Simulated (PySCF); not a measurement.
# Steps of a relaxation of Os(C2H2)4

Os(C2H2)4 (triplet; a saddle point, relaxed within its symmetry). PySCF 2.14.0, UKS B3LYP, Os def2-SVP with ECP60, C def2-SVP, H def2-SVP; non-relativistic Hamiltonian with scalar-relativistic core potentials where named; density fitting; no spin-orbit coupling. Origin of the start: template. Columns: position (Å) and force (eV/Å). Energies are counted from the last step; some of the 9 steps are shown. Forces carry noise of the integration grid, about 0.01 to 0.03 eV/Å.

Run from Python with OMP_NUM_THREADS=4. Where DIIS fails, smearing, a level shift and second-order steps follow.
It took 2.3 min on 4 threads of Intel(R) Xeon(R) 6975P-C (Granite Rapids) (shared host), from the converged density of the start.

```xyz
17
step 0  E = 2.743 eV
Os    0.0000    0.0000    0.0000     0.00    0.00    0.00
C     1.8929    0.0000    0.6300     3.25    0.00    0.34
C     1.8929    0.0000   -0.6300     3.25    0.00   -0.34
H     2.3129    0.0000    1.6200     0.39    0.00    0.24
H     2.3129    0.0000   -1.6200     0.39    0.00   -0.24
C     0.0000    1.8929    0.6300     0.00    3.25    0.34
C     0.0000    1.8929   -0.6300     0.00    3.25   -0.34
H     0.0000    2.3129    1.6200     0.00    0.39    0.24
H     0.0000    2.3129   -1.6200     0.00    0.39   -0.24
C    -1.8929    0.0000    0.6300    -3.25    0.00    0.34
C    -1.8929    0.0000   -0.6300    -3.25    0.00   -0.34
H    -2.3129    0.0000    1.6200    -0.39    0.00    0.24
H    -2.3129    0.0000   -1.6200    -0.39    0.00   -0.24
C     0.0000   -1.8929    0.6300     0.00   -3.25    0.34
C     0.0000   -1.8929   -0.6300     0.00   -3.25   -0.34
H     0.0000   -2.3129    1.6200     0.00   -0.39    0.24
H     0.0000   -2.3129   -1.6200     0.00   -0.39   -0.24
```

```xyz
17
step 3  E = 0.092 eV
Os    0.0000    0.0000    0.0000     0.00    0.00    0.00
C     2.0863    0.0000    0.6309     0.05    0.00   -0.16
C     2.0863    0.0000   -0.6309     0.05    0.00    0.16
H     2.4895    0.0000    1.6343     0.23    0.00   -0.01
H     2.4895    0.0000   -1.6343     0.23    0.00    0.01
C     0.0000    2.0863    0.6309     0.00    0.05   -0.16
C     0.0000    2.0863   -0.6309     0.00    0.05    0.16
H     0.0000    2.4895    1.6343     0.00    0.23   -0.01
H     0.0000    2.4895   -1.6343     0.00    0.23    0.01
C    -2.0863    0.0000    0.6309    -0.05    0.00   -0.16
C    -2.0863    0.0000   -0.6309    -0.05    0.00    0.16
H    -2.4895    0.0000    1.6343    -0.23    0.00   -0.01
H    -2.4895    0.0000   -1.6343    -0.23    0.00    0.01
C     0.0000   -2.0863    0.6309     0.00   -0.05   -0.16
C     0.0000   -2.0863   -0.6309     0.00   -0.05    0.16
H     0.0000   -2.4895    1.6343     0.00   -0.23   -0.01
H     0.0000   -2.4895   -1.6343     0.00   -0.23    0.01
```

```xyz
17
step 5  E = 0.009 eV
Os    0.0000    0.0000    0.0000     0.00    0.00    0.00
C     2.1169    0.0000    0.6305    -0.12    0.00   -0.08
C     2.1169    0.0000   -0.6305    -0.12    0.00    0.08
H     2.5706    0.0000    1.6156     0.05    0.00   -0.03
H     2.5706    0.0000   -1.6156     0.05    0.00    0.03
C     0.0000    2.1169    0.6305     0.00   -0.12   -0.08
C     0.0000    2.1169   -0.6305     0.00   -0.12    0.08
H     0.0000    2.5706    1.6156     0.00    0.05   -0.03
H     0.0000    2.5706   -1.6156     0.00    0.05    0.03
C    -2.1169    0.0000    0.6305     0.12    0.00   -0.08
C    -2.1169    0.0000   -0.6305     0.12    0.00    0.08
H    -2.5706    0.0000    1.6156    -0.05    0.00   -0.03
H    -2.5706    0.0000   -1.6156    -0.05    0.00    0.03
C     0.0000   -2.1169    0.6305     0.00    0.12   -0.08
C     0.0000   -2.1169   -0.6305     0.00    0.12    0.08
H     0.0000   -2.5706    1.6156     0.00   -0.05   -0.03
H     0.0000   -2.5706   -1.6156     0.00   -0.05    0.03
```

Where does the relaxation end?

It converges at step 8 in D4h:
```xyz
17
step 8  E = 0
Os    0.0000    0.0000    0.0000
C     2.1086    0.0000    0.6301
C     2.1086    0.0000   -0.6301
H     2.5847    0.0000    1.6046
H     2.5847    0.0000   -1.6046
C     0.0000    2.1086    0.6301
C     0.0000    2.1086   -0.6301
H     0.0000    2.5847    1.6046
H     0.0000    2.5847   -1.6046
C    -2.1086    0.0000    0.6301
C    -2.1086    0.0000   -0.6301
H    -2.5847    0.0000    1.6046
H    -2.5847    0.0000   -1.6046
C     0.0000   -2.1086    0.6301
C     0.0000   -2.1086   -0.6301
H     0.0000   -2.5847    1.6046
H     0.0000   -2.5847   -1.6046
```

How did the contacts change?


```
       contact  start (Å)  end (Å)
 Os1–C2 (C2H2)      1.995    2.201
 Os1–C6 (C2H2)      1.995    2.201
Os1–C10 (C2H2)      1.995    2.201
Os1–C14 (C2H2)      1.995    2.201
```


Open shells may have lower solutions than the one found.
